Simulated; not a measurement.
A run for the program: R-CCSD(T)/aug-cc-pVQZ on BFH2 (SMILES BF), held at the pyramidal geometry it has in its complex with water (the free molecule is planar).

Input:
```yaml
crystal:
  periodic: [false, false, false]
  atoms:
    - {symbol: B, position_ang: [-0.32077891, 0.54307438, 1.32237923]}
    - {symbol: F, position_ang: [-0.58585563, -0.69212587, 0.77599864]}
    - {symbol: H, position_ang: [0.71386174, 1.04776723, 0.98142700]}
    - {symbol: H, position_ang: [-1.28113066, 1.23265026, 1.53135889]}
basis:
  gaussian:
    orbitals: aug-cc-pVQZ
magnetization: {spin_polarized: false}
correlation: {method: ccsd_t, electrons: outside_noble_gas}
scf: {lower_state_search: off}
```

The head of its log:

```
WARN dft: RAYON_NUM_THREADS=1 ignored (pool sized by the plan → 1); use --threads N
Functional definition: HF
these checks for a lower state are left out or cut short: stability, starts, cluster_reference, orbital_swaps, neighbouring_geometries, increment
integrals: 1.65 GiB planned
1508 factors; integrals over basis functions are off by at most 4.5e-4 eV
mean field: 0.79 GiB planned
mean field evaluation 1: about -3410.1721 eV, gradient 2.5e1 eV
mean field evaluation 2: about -3410.1721 eV, gradient 2.5e1 eV
mean field evaluation 4: about -3411.4113 eV, gradient 1.9e0 eV
mean field evaluation 8: about -3411.4274 eV, gradient 6.4e-2 eV
mean field -3411.42747772 eV, -125.3676474574 hartree, gradient 1.5e-6 eV, S^2 0.000000; 0 other end points of the search recorded, 0 dependent functions left out
2 core orbitals not correlated
reference -3411.42747772 eV, -125.3676474574 hartree; 6, 6 occupied and 244, 244 virtual orbitals, 1508 factors
```

Q: Predict the final total energy.

A: -125.7844 hartree (reference determinant -125.3676, T1 diagnostic 0.014).
